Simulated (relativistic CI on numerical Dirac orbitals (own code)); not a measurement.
# Line list: Electric-dipole lines, Ts90+

Computed by Dirac-Coulomb-Breit CI, KLI orbitals optimised for each configuration, model QED, unscaled Slater integrals (own radial code, finite nucleus).

Configurations in the expansion (outside the closed core [Ne]): 3s2 3p6 3d9, 3s2 3p5 3d10, 3s 3p6 3d10, 3s2 3p6 3d8 4s, 3s2 3p6 3d8 4p, 3s2 3p6 3d8 4d, 3s2 3p4 3d10 4s, 3s2 3p5 3d9 4s, 3s2 3p6 3d7 4s2, 3s2 3p6 3d8 4f, 3s2 3p4 3d10 4p, 3s2 3p6 3d7 4s 4p, 3s2 3p5 3d9 4p, 3s2 3p4 3d10 4d, 3s2 3p6 3d7 4s 4d, 3s2 3p6 3d8 5s. Levels of other configurations are missing.

```tsv
λ vac (nm)	Lower	Upper	A (s⁻¹)	gf	Branching (%)
0.18433	3s2 3p6 3d9 2D_5/2 [1]	3s2 3p6 3d8 4f 2F°_7/2 [152]	1.45e+15	5.90e+00	100.0
0.18481	3s2 3p6 3d9 2D_5/2 [1]	3s2 3p6 3d8 4f 2F°_7/2 [151]	1.35e+15	5.55e+00	99.9
0.18481	3s2 3p6 3d9 2D_5/2 [1]	3s2 3p6 3d8 4f 2D°_5/2 [150]	2.38e+15	7.31e+00	100.0
0.18545	3s2 3p6 3d9 2D_5/2 [1]	3s2 3p6 3d8 4f 2D°_3/2 [144]	7.21e+14	1.49e+00	99.9
0.18554	3s2 3p6 3d9 2D_5/2 [1]	3s2 3p6 3d8 4f 2P°_3/2 [143]	7.71e+14	1.59e+00	99.9
0.22215	3s2 3p6 3d9 2D_5/2 [1]	3s2 3p5 3d9 4s 2D°_5/2 [40]	2.63e+14	1.17e+00	95.2
0.22242	3s2 3p6 3d9 2D_3/2 [2]	3s2 3p5 3d9 4s 2F°_5/2 [77]	3.23e+14	1.44e+00	97.1
0.22302	3s2 3p5 3d10 2P°_3/2 [3]	3s2 3p4 3d10 4s 2P_3/2 [155]	5.08e+14	1.51e+00	96.2
0.22390	3s2 3p6 3d9 2D_5/2 [1]	3s2 3p5 3d9 4s 2F°_7/2 [36]	2.58e+14	1.55e+00	98.4
0.24403	3s2 3p6 3d9 2D_5/2 [1]	3s2 3p6 3d8 4p 2F°_7/2 [29]	1.08e+14	7.74e-01	99.9
0.28863	3s2 3p6 3d9 2D_3/2 [2]	3s2 3p5 3d10 2P°_1/2 [22]	4.09e+14	1.02e+00	99.9
0.30528	3s2 3p5 3d10 2P°_3/2 [3]	3s 3p6 3d10 2S_1/2 [31]	4.75e+14	1.33e+00	99.6
0.77040	3s2 3p6 3d8 4p 4D°_7/2 [9]	3s2 3p6 3d8 4d 2G_9/2 [66]	2.13e+13	1.90e+00	39.6
0.77122	3s2 3p6 3d8 4p 4D°_7/2 [9]	3s2 3p6 3d8 4d 4F_7/2 [65]	3.80e+13	2.71e+00	65.7
0.77145	3s2 3p6 3d8 4p 2G°_9/2 [10]	3s2 3p6 3d8 4d 2G_9/2 [66]	3.23e+13	2.88e+00	60.0
0.77179	3s2 3p6 3d8 4p 2P°_1/2 [13]	3s2 3p6 3d8 4d 2D_3/2 [71]	5.23e+13	1.87e+00	96.7
0.77194	3s2 3p6 3d8 4p 2F°_5/2 [12]	3s2 3p6 3d8 4d 2G_7/2 [69]	4.86e+13	3.47e+00	92.8
0.77262	3s2 3p6 3d8 4p 4D°_7/2 [9]	3s2 3p6 3d8 4d 4P_5/2 [64]	5.77e+13	3.10e+00	93.4
0.77376	3s2 3p6 3d8 4p 4G°_7/2 [23]	3s2 3p6 3d8 4d 4H_9/2 [129]	5.14e+13	4.62e+00	98.7
0.77475	3s2 3p6 3d8 4p 2G°_9/2 [10]	3s2 3p6 3d8 4d 2H_11/2 [63]	5.17e+13	5.58e+00	99.8
0.77575	3s2 3p6 3d8 4p 2H°_9/2 [27]	3s2 3p6 3d8 4d 2I_11/2 [136]	5.16e+13	5.59e+00	99.8
0.80856	3s2 3p6 3d8 4s 4F_9/2 [4]	3s2 3p6 3d8 4p 2F°_7/2 [54]	1.38e+13	1.08e+00	15.4
0.80884	3s2 3p6 3d8 4s 2G_9/2 [18]	3s2 3p6 3d8 4p 2G°_9/2 [109]	2.83e+13	2.78e+00	59.7
0.81006	3s2 3p6 3d8 4s 4F_9/2 [4]	3s2 3p6 3d8 4p 4F°_9/2 [53]	2.95e+13	2.91e+00	60.8
0.81027	3s2 3p6 3d8 4s 2D_3/2 [7]	3s2 3p6 3d8 4p 2P°_3/2 [61]	4.05e+13	1.59e+00	36.9
0.81115	3s2 3p6 3d8 4s 2G_7/2 [19]	3s2 3p6 3d8 4p 2G°_7/2 [108]	3.16e+13	2.49e+00	57.7
0.81119	3s2 3p6 3d8 4s 2D_5/2 [6]	3s2 3p6 3d8 4p 2F°_7/2 [57]	4.03e+13	3.18e+00	82.6
0.81137	3s2 3p6 3d8 4s 2F_7/2 [5]	3s2 3p6 3d8 4p 2D°_5/2 [55]	5.43e+13	3.22e+00	53.1
0.81163	3s2 3p6 3d8 4s 4F_7/2 [14]	3s2 3p6 3d8 4p 4F°_7/2 [99]	2.67e+13	2.11e+00	48.3
0.81166	3s2 3p6 3d8 4s 2S_1/2 [8]	3s2 3p6 3d8 4p 2P°_3/2 [62]	4.85e+13	1.91e+00	80.7
0.81205	3s2 3p6 3d8 4s 4P_3/2 [20]	3s2 3p6 3d8 4p 4D°_5/2 [110]	4.19e+13	2.49e+00	86.2
0.81220	3s2 3p6 3d8 4s 2F_7/2 [5]	3s2 3p6 3d8 4p 2F°_7/2 [54]	3.16e+13	2.50e+00	35.1
0.81258	3s2 3p6 3d8 4s 2D_5/2 [6]	3s2 3p6 3d8 4p 2D°_5/2 [56]	2.69e+13	1.60e+00	28.7
0.81290	3s2 3p6 3d8 4s 2G_7/2 [19]	3s2 3p6 3d8 4p 2F°_5/2 [107]	4.97e+13	2.95e+00	39.2
0.81332	3s2 3p5 3d9 4s 4D°_7/2 [39]	3s2 3p5 3d9 4p 4F_9/2 [192]	4.48e+13	4.44e+00	67.2
0.81359	3s2 3p6 3d8 4s 2F_5/2 [33]	3s2 3p6 3d8 4p 2G°_7/2 [178]	4.68e+13	3.72e+00	99.9
0.81359	3s2 3p6 3d8 4s 4P_5/2 [16]	3s2 3p6 3d8 4p 4D°_7/2 [103]	4.11e+13	3.26e+00	80.7
0.81372	3s2 3p6 3d8 4s 2F_7/2 [5]	3s2 3p6 3d8 4p 4F°_9/2 [53]	1.90e+13	1.89e+00	39.2
0.81383	3s2 3p6 3d8 4s 4F_7/2 [14]	3s2 3p6 3d8 4p 4G°_9/2 [95]	4.64e+13	4.61e+00	99.7
0.81410	3s2 3p6 3d8 4s 4F_9/2 [4]	3s2 3p6 3d8 4p 4G°_11/2 [50]	4.64e+13	5.53e+00	100.0
0.81457	3s2 3p6 3d8 4s 2D_3/2 [7]	3s2 3p6 3d8 4p 2D°_5/2 [56]	2.20e+13	1.31e+00	23.4
0.81542	3s2 3p5 3d9 4s 4F°_9/2 [35]	3s2 3p5 3d9 4p 4G_11/2 [182]	4.55e+13	5.44e+00	89.8
0.81560	3s2 3p6 3d8 4s 2G_9/2 [18]	3s2 3p6 3d8 4p 2H°_11/2 [104]	4.63e+13	5.54e+00	100.0
0.94139	3s2 3p6 3d8 4s 4F_9/2 [4]	3s2 3p5 3d9 4s 4D°_7/2 [39]	1.54e+13	1.64e+00	19.4
0.94189	3s2 3p6 3d8 4p 2G°_9/2 [10]	3s2 3p5 3d9 4p 2F_7/2 [52]	1.61e+13	1.72e+00	88.9
```

Terms are leading LS components. Brackets give the number of a level in order of energy, since labels repeat. The list gives strong lines, with weight on those to low levels, without lines whose two gauges differ by over a factor of 2.5, among the lowest 200 of 933 levels, so that lines to higher ones, which can be the strongest, are missing. Levels whose partners in the same complex of configurations lie outside the list can be far off, and so can their lines. Rates are taken at the computed energies, electric ones in the length gauge.

At this charge energies of transitions that change n are usually good to better than 1 %, and those within a shell (Δn = 0) to a few per cent.

LS names give the leading component of a level, which can be under half, so a name can repeat, a term be missing and a line seem to break the LS rules.

Time and hardware: the run behind this took 1.1 s of wall time on one thread (processor not recorded).
